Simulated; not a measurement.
The numbers below are computed, except where a source is named.
Es0.75+, 98.25 electrons, occupied as [Rn] 5f(up 5.5, down 5.5) 7s(up 0.75, down 0.5) (fractional occupations, a model configuration). Code: a radial shooting solver on a logarithmic mesh with Libxc functionals. Model: scalar-relativistic Kohn-Sham, r2SCAN, spin-polarised, spherical densities, finite nucleus; meta-GGA in the generalised Kohn-Sham scheme; Fermi nuclear charge, rms radius 5.85 fm (estimated from 0.836 A^(1/3) + 0.57 fm).

Unscreened Slater integrals over Kohn-Sham orbitals (eV). They are taken over the spin-up orbitals.

F0(7s,7s): 6.6850
F0(7s,5f): 8.4859
G3(7s,5f): 0.44616
F0(7s,6p): 8.2413
G1(7s,6p): 0.79531
F0(5f,5f): 21.750
F2(5f,5f): 10.600
F4(5f,5f): 6.8701
F6(5f,5f): 5.0280
F0(5f,6p): 17.061
F2(5f,6p): 7.3773
G2(5f,6p): 4.8443
G4(5f,6p): 3.5447
F0(6p,6p): 15.066
F2(6p,6p): 8.1945

Derived for the open shells (J is the average intra-shell exchange parameter used in DFT+U). 5f: F4/F2 = 0.648, F6/F2 = 0.474, J = (286 F2 + 195 F4 + 250 F6)/6435 = 0.8746 eV.

Cost: the run behind this took 0.37 s (wall time) on one thread (processor not recorded).
